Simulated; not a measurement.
C3H12Si2, SMILES [SiH3]CCC[SiH3].

Geometry optimised at ωB97X-D3(BJ)/def2-SVP. One conformer was computed; it need not be the lowest.

Two levels are set side by side: PBE/def2-SVPD and CAM-B3LYP/def2-SVPD. Energy differences of separate SCF runs at the same geometry; the states with an electron removed or added have multiplicity 2 and 2. Differences are taken from unrounded values.

| quantity | CAM-B3LYP |
|---|---|
| vertical ionisation energy (eV) | 10.50 |
| vertical singlet–triplet gap (eV) | 7.81 |

**Question.** What does PBE give, and how far is it from CAM-B3LYP? (The exact figures need the calculation; the answer reports its results.)

**Answer.** 
```csv
quantity,PBE,PBE minus CAM-B3LYP
vertical ionisation energy (eV),9.76,-0.73
vertical singlet–triplet gap (eV),6.76,-1.06
```
